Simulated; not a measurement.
Job for the program: R-B3LYP-D3(BJ)/def2-TZVP on BClH2 (SMILES BCl).

Input:
```yaml
crystal:
  periodic: [false, false, false]
  atoms:
    - {symbol: B, position_ang: [-0.00437540, -0.03732509, -0.13408276]}
    - {symbol: H, position_ang: [-1.05221184, -0.13589342, -0.69943293]}
    - {symbol: H, position_ang: [1.00820287, -0.32269570, -0.64974413]}
    - {symbol: Cl, position_ang: [0.01939050, 0.52929684, 1.45523774]}
basis:
  gaussian:
    orbitals: def2-TZVP
hamiltonian:
  xc: b3lyp
  dispersion: d3bj
relax: {f_tol: 0.003, max_steps: 120}
```

Task: Predict the final total energy.

Result: -486.3138 hartree.

Task: How many basis functions does it have, and what does it roughly cost on one machine?

Result: 80 functions; around 6 core-seconds (rough).
